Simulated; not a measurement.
Relaxations of different proposals for one formula. WO2(OH)2. Multiplicity 1 throughout.

The numbers are results of PBE0/def2-TZVP with def2 ECPs, restricted as run, not measurements.

```csv
,start,first stationary point,final structure,point group,ΔE (kcal/mol)
A,square planar,minimum,"same bonds, tetrahedral",C2,0.0
B,tetrahedral,minimum,"same bonds, tetrahedral; against D: another conformation or arrangement",Cs,0.5
C,square pyramidal with the centre at the apex,minimum,"same bonds, tetrahedral; against D: another conformation or arrangement",Cs,0.5
D,square planar,minimum,"same bonds, tetrahedral",C2,0.0
E,square pyramidal with the centre at the apex,minimum,"same bonds, tetrahedral; against D: another conformation or arrangement",Cs,0.5
```

ΔE is the electronic energy of the final structure above the lowest one found. Bonds are judged by distance (1.2 times the sum of covalent radii, 1.32 for bridging hydrogen, 1.5 where pieces are held stiffly; atoms across a flat four-ring of two O, N, S or halogen bridges, and doubly bridged s-block atoms, are not joined). An optimiser finds the nearest stationary point, so a lower structure may exist.
Spin–orbit coupling is left out, which matters for heavy atoms.
